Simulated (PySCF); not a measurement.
Species: C2H9AsOSi2.
Z-matrix (Å and degrees, PBE0-D3(BJ)/def2-SVP geometry), rows numbered from 1:
```
C 
C   1  1.3380
Si  2  1.8678  1  124.07
As  3  2.3646  2  109.63  1   -10.85
O   3  1.6597  2  110.86  1   106.25
Si  5  1.6525  3  152.24  2    45.46
H   1  1.0970  2  121.90  3    -0.06
H   1  1.0959  2  122.27  3  -179.85
H   2  1.0992  1  117.88  3   179.77
H   3  1.4953  2  109.24  1  -134.93
H   4  1.5239  3   91.06  2  -170.93
H   4  1.5261  3   91.68  2   -78.46
H   6  1.4944  5  110.23  3    70.65
H   6  1.4904  5  108.64  3  -169.66
H   6  1.4946  5  110.49  3   -49.65
```

All values: PBE0/pcSseg-1 and wB97X-D/def2-SVPD (PySCF, non-relativistic), on one gas-phase PBE0-D3(BJ)/def2-SVP geometry that isn't relaxed in the solvent. The solvent is an IEF-PCM continuum (van der Waals radii × 1.2). The model holds no explicit solvent molecules, cavitation or dispersion. Spin–orbit coupling is left out although an atom past zinc is present.

Gas phase at PBE0/pcSseg-1: HOMO -7.34 eV, LUMO -0.87 eV, dipole 1.21 D.

Question: What does the continuum do to the energy, the frontier levels and the dipole at PBE0/pcSseg-1 in chloroform?

Answer: 
```tsv
solvent	ε	E(solvent) − E(gas) (kcal/mol)	polarisation term (kcal/mol)	distortion of the solute (kcal/mol)	HOMO (eV)	LUMO (eV)	dipole (D)
chloroform	4.711	-1.45	-1.55	0.10	-7.29	-0.75	1.45
```

The first energy column is the sum of the next two and covers electrostatics alone.

Question: Which radius a makes the point-dipole formula ΔE = −[(ε − 1)/(2ε + 1)]·μ²/a³ give the value in chloroform, with the gas-phase dipole?

Answer: μ = 0.475 au and |ΔE| = 0.00231 Eh give a = 1.73 Å; the farthest nucleus lies 3.78 Å from the centroid of the nuclei, so such a sphere wouldn't even hold the nuclei. The formula assumes a rigid point dipole at the centre of a sphere.

Question: Which Hirshfeld charges (PBE0/pcSseg-1) respond most in chloroform (means over atoms taken as equivalent)?

Answer: 
```
  atoms                   environment  gas (e)  solvent (e)  change
    As4  arsenic bonded to Si and 2 H   +0.032       +0.021  -0.011
     H8              vinylic hydrogen   +0.052       +0.056  +0.004
H11/H12           hydrogen on arsenic   -0.025       -0.021  +0.004
     H9              vinylic hydrogen   +0.045       +0.049  +0.004
     C2              alkene CH carbon   -0.147       -0.149  -0.002
     O5               siloxane oxygen   -0.311       -0.314  -0.003
```

Question: How do the nuclear quadrupole coupling constants eQVzz/h respond in chloroform?

Answer: 
| nucleus | Q (barn) | gas (MHz) | solvent (MHz) | η gas | η solvent |
| --- | --- | --- | --- | --- | --- |
| 75As at As4 | 0.314 | -149.79 | -147.69 | 0.51 | 0.50 |
| 17O at O5 | -0.0256 | -7.17 | -7.14 | 0.16 | 0.15 |

Gas phase at wB97X-D/def2-SVPD: HOMO -9.05 eV, LUMO 0.86 eV, dipole 1.17 D.

Question: What does the continuum do to the energy, the frontier levels and the dipole at wB97X-D/def2-SVPD in chloroform?

Answer: 
```
   solvent      ε  E(solvent) − E(gas) (kcal/mol)  polarisation term (kcal/mol)  distortion of the solute (kcal/mol)  HOMO (eV)  LUMO (eV)  dipole (D)
chloroform  4.711                           -1.34                         -1.45                                 0.11      -9.01       0.98        1.43
```

Question: How does the static polarisability (wB97X-D/def2-SVPD, frozen core, with the continuum's full static response) change?

Answer: 
| medium | isotropic (au) | principal values (au) | ⟨r²⟩ of the electrons (bohr²) |
| --- | --- | --- | --- |
| gas | 113.4 | 97.4, 116.1, 126.6 | 1788.5 |
| chloroform | 143.7 | 125.2, 146.6, 159.2 | 1788.0 |

The isotropic value in chloroform is 1.27 times the gas-phase one; no cavity-field correction is applied. ⟨r²⟩ is taken about the centre of nuclear charge.

Note: wB97X-D ran without an empirical dispersion term, which enters the total energy and its gradient alone.

Wall times with 15 atoms in the input: PBE0/pcSseg-1 NMR shielding (2 runs), 28 s each; TDDFT wB97X-D/def2-SVPD (2 runs), 43 s to 3.5 min each. They ran on one thread (processor not recorded). The times give a sense of scale, and aren't a controlled comparison.
